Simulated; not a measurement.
Basis-set extrapolation for `[Cl][Al]1[CH]=[CH]1` (PBE0-D4/def2-TZVP geometry, frozen core, the Gaussian-basis code of the program). Multiplicity 1, RHF reference.

```
                      def2-TZVPP   def2-QZVPP
                 HF  -778.361182  -778.383709
    MP2 correlation    -0.562738    -0.607821
CCSD(T) correlation    -0.624484      not run
```

Energies in hartree. Use E(X) = E(∞) + A·exp(−7.88·√X) for Hartree–Fock and E(X) = E(∞) + B·X^(−2.97) for correlation, with X = 3 and 4, and add CCSD(T) minus MP2 of the smaller set to the MP2 limit.

Problem. What is the CCSD(T) energy at the basis-set limit?

Solution. HF limit: -778.383709 + (-0.022527) × 0.13774 = -778.38681. MP2 limit: -0.607821 + (-0.045083) × 0.74074 = -0.64122. Higher-order term: -0.624484 − (-0.562738) = -0.06175. Total: -779.08978 hartree, 273.4 kJ/mol below CCSD(T)/def2-TZVPP.

Wall-clock times of runs on this molecule (6 atoms): PBE0-D4/def2-TZVPP single point, 2.9 s; PBE0-D4/def2-TZVP vibrational analysis, 74 s. They ran on 2 threads of Arm Neoverse V1. The hosts were shared with other jobs. The program was a development build.
